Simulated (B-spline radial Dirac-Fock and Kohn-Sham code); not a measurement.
# Form factor and incoherent scattering function of Ga⁴⁺

System: the Ga⁴⁺ ion, configuration [Ar] 3d9.

Model: relativistic Hartree-Fock (Dirac-Fock) wave functions, averaged over the configuration. Program: a B-spline atomic structure program. f₀ is the Fourier transform of the spherical electron density, S the Waller-Hartree incoherent function, and s = sin θ/λ.

```
s (Å⁻¹)      f₀       S
      0  27.000   0.000
   0.05  26.806   0.195
   0.06  26.722   0.279
   0.08  26.509   0.489
    0.1  26.239   0.753
   0.12  25.917   1.063
   0.15  25.342   1.605
   0.18  24.670   2.219
   0.23  23.378   3.352
   0.28  21.936   4.549
   0.35  19.803   6.227
   0.43  17.393   8.048
   0.54  14.412  10.310
   0.67  11.619  12.613
   0.82   9.370  14.808
   1.02   7.575  17.049
   1.26   6.402  18.953
   1.57   5.429  20.671
   1.94   4.419  22.148
    2.4   3.306  23.442
   2.98   2.305  24.469
   3.69   1.642  25.191
   4.57   1.278  25.725
```

f₀ starts at the number of electrons, 27, and has fallen to half at s ≈ 0.58 Å⁻¹. The sum of ⟨r²⟩ over the electrons is 10.59 bohr².

Values without a named source are computed, but for edge energies of neutral atoms, which are taken from tables.
